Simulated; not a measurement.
Values are calculated unless marked as measured or tabulated.
The nobelium ion No3+, 99 electrons, occupied as [Rn] 5f13. Code: a radial shooting solver on a logarithmic mesh with Libxc functionals. Model: Dirac Kohn-Sham, PBE, spin-unpolarised, spherical densities, finite nucleus; open shells fill j = l - 1/2 first; Fermi nuclear charge, rms radius 5.9 fm (estimated from 0.836 A^(1/3) + 0.57 fm).

Normalised radial functions P(r) = r R(r) (large component), r in bohr:

| r | 5d3/2 | 5f5/2 |
|---|---|---|
| 0.001845 | 0.0005 | 0.0000 |
| 0.00246 | 0.0010 | 0.0000 |
| 0.003308 | 0.0019 | 0.0000 |
| 0.004447 | 0.0037 | 0.0000 |
| 0.005931 | 0.0071 | 0.0001 |
| 0.007975 | 0.0140 | 0.0002 |
| 0.01072 | 0.0274 | 0.0004 |
| 0.0143 | 0.0520 | 0.0011 |
| 0.01923 | 0.0975 | 0.0030 |
| 0.02585 | 0.1746 | 0.0080 |
| 0.03448 | 0.2878 | 0.0196 |
| 0.04635 | 0.4340 | 0.0469 |
| 0.06182 | 0.5566 | 0.1015 |
| 0.08312 | 0.5529 | 0.2030 |
| 0.1117 | 0.2865 | 0.3548 |
| 0.149 | -0.2294 | 0.5137 |
| 0.2004 | -0.7312 | 0.5824 |
| 0.2694 | -0.6989 | 0.4132 |
| 0.3593 | 0.0388 | -0.0297 |
| 0.4831 | 1.0128 | -0.6146 |
| 0.6495 | 1.4071 | -1.0233 |
| 0.8663 | 1.0692 | -1.0658 |
| 1.165 | 0.5010 | -0.8300 |
| 1.553 | 0.1512 | -0.5222 |
| 2.089 | 0.0256 | -0.2611 |
| 2.808 | 0.0022 | -0.1009 |
| 3.745 | 0.0001 | -0.0286 |
| 5.035 | 0.0000 | -0.0047 |

5d3/2: eigenvalue -187.14 eV, 2 radial nodes at r = 0.133, 0.355 bohr, <r> = 0.700 bohr, 90 % of the charge inside 1.01 bohr. 5f5/2: eigenvalue -37.662 eV, 1 radial node at r = 0.354 bohr, <r> = 0.994 bohr, 90 % of the charge inside 1.57 bohr.

The calculation behind this needed 0.26 s on one thread (processor not recorded).
